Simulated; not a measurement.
The californium ion Cf2.75+, 95.25 electrons, occupied as [Xe] 4f14 5d10 5f10 6s(up 1, down 0.25) 6p6 (fractional occupations, a model configuration). Method: scalar-relativistic Kohn-Sham, PBE, spin-polarised, spherical densities, finite nucleus; open shells are filled with parallel spins first (spin-orbit coupling, left out, can overturn this in heavy ions); Fermi nuclear charge, rms radius 5.84 fm (estimated from 0.836 A^(1/3) + 0.57 fm); computed with a radial shooting solver on a logarithmic mesh with Libxc functionals.

Radial electron density D(r) = 4 pi r^2 rho(r):

```
   r/bohr * D(r) (the largest magnitude, 195, reaches the edge; | marks zero)
0.0007963 |      *
 0.001062 |        *
 0.001428 |            *
  0.00192 |                 *
 0.002561 |                       *
 0.003443 |                             *
 0.004592 |                                   *
 0.006173 |                                       *
 0.008234 |                                        *
  0.01107 |                                     *
  0.01488 |                                   *
  0.01985 |                                     *
  0.02669 |                                              *
   0.0356 |                                                      *
  0.04786 |                                                   *
  0.06383 |                                           *
  0.08582 |                                                *
   0.1154 |                                                     *
   0.1539 |                                       *
   0.2069 |                                  *
    0.276 |                                       *
    0.371 |                        *
   0.4948 |             *
   0.6653 |            *
   0.8945 |        *
    1.193 |    *
    1.604 |  *
    2.139 |*
    2.876 *
    3.836 *
    5.158 *
```

D(r) has 4 maxima, at r = 0.00754, 0.0386, 0.109, 0.263 bohr, and minima at 0.0156, 0.0680, 0.189 bohr, inside which lie 1.82, 10.74, 30.18 electrons.

Run time: the calculation behind this took 0.26 s (wall time) on one thread (processor not recorded).
